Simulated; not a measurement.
Consider the redistribution: `NB(F)[O][GeH3]` + `BC=C` → `NBF` + `BC(=C)[O][GeH3]`.

Calculated with an electronic-structure code (gas phase, PBE0-D4/def2-TZVP geometries, no zero-point term in ΔE). CBS: MP2 limit from def2 TZ/QZ plus the TZ coupled-cluster correction, frozen cores. This one scheme is used for every species. DFT in def2-TZVPP. B3LYP here is the variant with VWN-RPA as its local correlation; programs differ in this. For Ge outer-core shells are correlated without core-valence functions, which leaves a few kJ/mol of doubt a bond. Scalar relativity is left out up to krypton. One conformer a species, not always the lowest.

```tsv
level	ΔE (kcal/mol)	difference from CCSD(T)/CBS
PBE-D4	38.5	-5.3
r2SCAN-D4	42.2	-1.6
PBE0-D4	41.6	-2.2
B3LYP-D4	42.0	-1.8
B2PLYP	43.7	-0.1
PBE	39.1	-4.7
r2SCAN	42.4	-1.4
PBE0	42.1	-1.7
MP2/def2-TZVPP	44.4	0.6
SCS-MP2/def2-TZVPP	44.5	0.7
CCSD/def2-TZVPP	45.3	1.5
HF/def2-QZVPP	49.7	5.9
MP2/def2-QZVPP	44.4	0.6
SCS-MP2/def2-QZVPP	44.6	0.8
MP2/CBS(def2)	44.3	0.5
CCSD/CBS(def2)	45.3	1.5
CCSD(T)/CBS	43.8	0
```

Largest T1 diagnostic among the species: 0.013.

From PBE to PBE0 (25 % exact exchange), in def2-TZVPP and without D4, ΔE moves by +3.0 kcal/mol. The D4 term adds −1.0 kcal/mol with B3LYP and −0.5 kcal/mol with PBE0; it sums over pairs of atoms, weighted by their polarisabilities, and B3LYP, whose exchange is more repulsive, gets the larger term. In def2-TZVPP, CCSD(T) changes the Hartree–Fock value by −5.8 kcal/mol (the triples alone add −1.4 kcal/mol) and MP2 changes it by −5.3 kcal/mol.

CCSD(T)/CBS has its own doubt, a few kJ/mol and more with outer-core shells, so smaller differences from it don't rank the levels.

Wall times of runs on species here (6 to 12 atoms): PBE-D4/def2-TZVPP single point (4 runs), 0.45 to 2.9 s each on 2 to 4 threads; r2SCAN-D4/def2-TZVPP single point (4 runs), 0.8 to 4.5 s each on 2 to 4 threads; MP2/def2-QZVPP single point (3 runs), 17 to 36 s each on 2 to 4 threads; CCSD(T)/def2-QZVPP single point, 2.8 min on 2 threads. They ran on Intel Xeon Platinum 8488C or Intel Xeon Platinum 8559C (where recorded). Some hosts were shared, so the times are rough. The program was a development build.
